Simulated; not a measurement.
The numbers below are computed, except where a source is named.
The iodine ion I4+, 49 electrons, occupied as [Kr] 4d10 5s2 5p1 (the NIST ground configuration).

Level of theory: Dirac Kohn-Sham, LDA (Slater exchange, Perdew-Wang correlation), spin-unpolarised, spherical densities, finite nucleus; open shells are shared between the two j in proportion to 2j + 1; Fermi nuclear charge, rms radius 4.75 fm (a radial shooting solver on a logarithmic mesh with Libxc functionals).

Energy parts (hartree):
part                        energy
total                  -7109.29414
kinetic                 7533.27540
electron-nucleus      -17201.95304
Hartree                 2733.69873
exchange-correlation    -174.31524

Orbitals (lengths in bohr, moments of r in powers of bohr; r(max) is where P^2 peaks):
orbital	occ.	eigenvalue (hartree)	<r>	<r^4>	<1/r>	r(max)
1s1/2	2	-1211.547	0.02725	2.650e-06	56.78	0.01755
2s1/2	2	-188.5903	0.1168	0.0004505	13.25	0.09935
2p1/2	2	-177.1492	0.09850	0.0002873	13.24	0.07614
2p3/2	4	-166.1853	0.1042	0.0003447	12.21	0.08094
3s1/2	2	-39.38597	0.3143	0.01945	4.723	0.2862
3p1/2	2	-34.64451	0.3043	0.01851	4.637	0.2724
3p3/2	4	-32.58177	0.3159	0.02131	4.383	0.2832
3d3/2	4	-24.19154	0.2866	0.01734	4.240	0.2297
3d5/2	6	-23.75724	0.2903	0.01812	4.174	0.2328
4s1/2	2	-8.27547	0.7393	0.5626	1.907	0.6803
4p1/2	2	-6.61706	0.7713	0.7001	1.797	0.6977
4p3/2	4	-6.20990	0.7997	0.8086	1.714	0.7223
4d3/2	4	-3.53416	0.9067	1.551	1.466	0.7717
4d5/2	6	-3.46981	0.9177	1.627	1.445	0.7804
5s1/2	2	-2.12987	1.781	18.01	0.7390	1.627
5p1/2	0.333333	-1.69868	1.982	28.08	0.6581	1.794
5p3/2	0.666667	-1.63778	2.044	31.61	0.6352	1.855

The highest occupied level is 5p3/2 at -44.566 eV. The electron density at the nucleus is 2.48e+05 e/bohr^3. The density falls to 0.001 e/bohr^3 at r = 3.38 bohr. Summed over all electrons, <r^2> = 28.92 bohr^2, which gives a Langevin (diamagnetic) susceptibility term of -22.9 x 10^-6 cm^3/mol. For comparison, the ionisation energy in NIST's Atomic Spectra Database is 51.52 eV (measured). In exact Kohn-Sham theory the highest level is minus the ionisation energy, but local and semilocal functionals leave it too shallow, through self-interaction and a potential that decays too fast; potentials with the right tail come closer.

Beside tabulated values, note that spin-unpolarised runs miss the spin-polarisation part of the exchange energy of open shells.

Run time: the run behind this took 0.11 s of wall time on one thread of Arm Neoverse V2. The host was shared with other jobs.
